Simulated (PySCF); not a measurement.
All values below come from ωB97X-D3(BJ)/def2-TZVP // B3LYP-D3(BJ)/def2-TZVP in PySCF 2.14.0. Gas-phase values, no solvent. One relaxed conformer stands for a flexible species; it need not be the lowest. Excitations are Tamm–Dancoff values on a coarser integration grid. The basis has no diffuse functions, so Rydberg states are missing or too high.

Reference species (SMILES): `BCCB` (neutral, multiplicity 1).

```json
{
  "S1 oscillator strength": "0.002",
  "T1 excitation (TDA)": "5.38 eV",
  "HOMO–LUMO gap": "11.83 eV",
  "S1 excitation (TDA)": "5.90 eV"
}
```

Changed species: `CBBC` (C–B–B–C torsion 90°).

Problem. Give the shifts of the S1 oscillator strength, T1 excitation (TDA), HOMO–LUMO gap and S1 excitation (TDA).

Solution. the S1 oscillator strength hardly moves; the T1 excitation (TDA) falls by 0.95 eV, to 4.43 eV; the HOMO–LUMO gap decreases by 0.60 eV, to 11.23 eV; the S1 excitation (TDA) falls by 0.81 eV, to 5.09 eV.
